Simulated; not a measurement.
Reactions of `C[NH][GeH3]`.

Gas-phase electronic energies from the program, PBE0-D4/def2-TZVP geometries. CCSD(T)/CBS is the MP2 limit (def2-TZVPP, def2-QZVPP) plus CCSD(T) − MP2 in def2-TZVPP, frozen cores. This one scheme is used for every species, atoms too. DFT in def2-TZVPP. Open shells (•) are unrestricted, without spin–orbit coupling. Spin–orbit coupling would lower the free atoms: a little for Cl. Bonds to Ge, Mg are less sure, by a few kJ/mol each and by 10 to 20 or more in all where they break to atoms, as the def2 sets lack core-valence functions. Scalar relativity is left out up to krypton. Each species was taken in one conformer, which may not be the lowest.

```
                                                     reaction  CCSD(T)/CBS(def2) (kcal/mol)
               `C[NH][GeH3]` + `NCS` → `NC[S][GeH3]` + CH₃NH₂                         -13.6
      `C[NH][GeH3]` + `NC(=O)S` → `O=C(S)[NH][GeH3]` + CH₃NH₂                          -6.8
                 `C[NH][GeH3]` + CH₄ → `[CH3][GeH3]` + CH₃NH₂                           3.9
`C[NH][GeH3]` + `[F][Mg][SH]` → `C[S][Mg][F]` + `[NH2][GeH3]`                             ?
   `C[NH][GeH3]` + `NC[SiH2]O` → `CO[SiH2]CN` + `[NH2][GeH3]`                           4.6
       `C[NH][GeH3]` + `C=C(N)O` → `C=C(N)[O][GeH3]` + CH₃NH₂                          -5.8
                    `C[NH][GeH3]` + Cl• → `C[N][GeH3]`• + HCl                           1.9
         `C[NH][GeH3]` + `BNC=C` → `B[N]([GeH3])C=C` + CH₃NH₂                             ?
```

(1) Fill in the missing values. (Best estimate.)

Largest T1 diagnostic: 0.015, for `NC(=O)S`.

Answers

(1) The calculation gave: `C[NH][GeH3]` + `[F][Mg][SH]` → `C[S][Mg][F]` + `[NH2][GeH3]`: -1.9 kcal/mol; `C[NH][GeH3]` + `BNC=C` → `B[N]([GeH3])C=C` + CH₃NH₂: -0.7 kcal/mol.

Wall times of runs on species here (2 to 14 atoms): PBE0-D4/def2-TZVPP single point (19 runs), 0.2 to 9 s each on 2 to 4 threads, plus one NVIDIA H100 GPU for one of the runs; PBE0-D4/def2-TZVP vibrational analysis (16 runs), 1.5 s to 3.6 min each on 2 to 4 threads. They ran on various AMD EPYC, Arm Neoverse and Intel Xeon processors (where recorded). Some hosts and some GPUs were shared with other jobs. The program was a development build.
